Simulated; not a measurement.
Valence configurations of Rn3+. Method: scalar-relativistic Kohn-Sham, r2SCAN, spin-unpolarised, spherical densities, finite nucleus; meta-GGA in the generalised Kohn-Sham scheme; Fermi nuclear charge, rms radius 5.6915 fm; computed with a radial shooting solver on a logarithmic mesh with Libxc functionals. Energies are relative to [Hg] 6p3; eigenvalues in eV.

valence,E (eV),e(4f),e(5d),e(6p),e(6s)
[Hg] 6p3,0.000,-250.60,-78.543,-34.768,-51.541
[Xe] 4f14 5d10 6s1.5 6p3.5,8.393,-251.50,-79.342,-35.186,-52.004
[Xe] 4f14 5d10 6s1 6p4,16.809,-252.40,-80.131,-35.591,-52.454
[Xe] 4f14 5d9 6s2 6p4,45.457,-258.15,-83.820,-36.628,-54.153
[Xe] 4f14 5d8 6s2 6p5,94.323,-265.71,-88.997,-38.399,-56.661
[Xe] 4f13.5 5d10 6s2 6p3.5,110.50,-262.13,-82.476,-35.851,-53.109
[Xe] 4f13.5 5d9 6s2 6p4.5,158.82,-269.75,-87.764,-37.673,-55.684
[Xe] 4f13 5d10 6s2 6p4,226.25,-273.79,-86.444,-36.917,-54.659
[Xe] 4f12 5d10 6s2 6p5,473.81,-297.50,-94.486,-39.002,-57.713
[Xe] 4f12 5d10 6s1 6p6,492.57,-299.22,-95.992,-39.750,-58.573

NIST lists [Hg] 6p3 as the ground configuration; this level of theory agrees among the configurations tried. The energies are those of spherical spin-averaged densities, not of single terms.

Run times: 10 timed runs behind this needed 0.19 to 0.21 s of wall time each (median 0.2 s), on one thread (processor not recorded).
